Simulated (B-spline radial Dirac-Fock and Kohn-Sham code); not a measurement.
# At⁷⁺: non-radiative channels of the 4p1/2 vacancy

System: astatine as At⁷⁺, [Xe] 4f14 5d10, inside a Watson sphere of charge -7 and radius 3 Å (a model of the Madelung potential; inside it an electron's potential energy is raised by 33.6 eV).

Input of the calculation (task.json; shells as n, l, electrons):

```json
{"items": [{
  "Z": 85,
  "q": 7,
  "cfg": [[1, 0, 2], [2, 0, 2], [2, 1, 6], [3, 0, 2], [3, 1, 6], [3, 2, 10], [4, 0, 2], [4, 1, 6], [4, 2, 10], [4, 3, 14], [5, 0, 2], [5, 1, 6], [5, 2, 10]],
  "A": 210,
  "rrms": 5.5391,
  "watson": [-7, 3.0],
  "do": ["binding", "quiet", "decay"],
  "holes": ["K", "L1", "L2", "L3", "M1", "M2", "M3", "M4", "M5", "N1", "N2", "N3", "N4", "N5", "N6", "N7"]
}]}
```

Command: `python xray_run.py task.json out`

Level of theory: independent-particle radiative and Coulomb Auger rates from relativistic LDA hole-state orbitals, with Dirac-Fock energies; a radial atomic solver. Kinetic energies are configuration averages from the vacuum level; the two-hole energies are estimated from single-hole states.

```tsv
transition	kinetic energy (eV)	width (meV)	share (%)
N2-N3O4	23.29	152	1.2
N2-N3O5	27.90	250	2.0
N2-N4N6	68.75	1670	13.3
N2-N4N7	72.02	3710	29.4
N2-N4O1	85.75	698	5.5
N2-N5N6	93.56	645	5.1
N2-N5N7	102.0	173	1.4
N2-N5O1	113.3	111	0.9
N2-N4O2	138.6	552	4.4
N2-N5O2	165.8	456	3.6
N2-N4O3	169.9	778	6.2
N2-N5O3	197.5	103	0.8
N2-N4O4	250.6	417	3.3
N2-N4O5	254.7	664	5.3
N2-N6N7	397.6	254	2.0
N2-N6O1	411.5	87.3	0.7
N2-N6O2	464.3	360	2.9
N2-N7O2	470.3	562	4.5
N2-N6O3	495.6	57.5	0.5
N2-O2O3	559.2	62.0	0.5
N2-N6O4	576.0	98.5	0.8
N2-N6O5	580.4	71.9	0.6
N2-N7O4	582.1	209	1.7
N2-O2O5	642.4	78.1	0.6
```

Coster-Kronig rates are the weakest part of this model and often come out 1.5 to 2.5 times too large. Super-Coster-Kronig decay this fast strains the one-particle picture, and such widths tend to come out too large. The listed channels hold 97 % of the non-radiative rate. Summed by principal shells, of 12.6 eV in all: NNN 51.5 %, NNO 46.1 %, NOO 2.3 %.
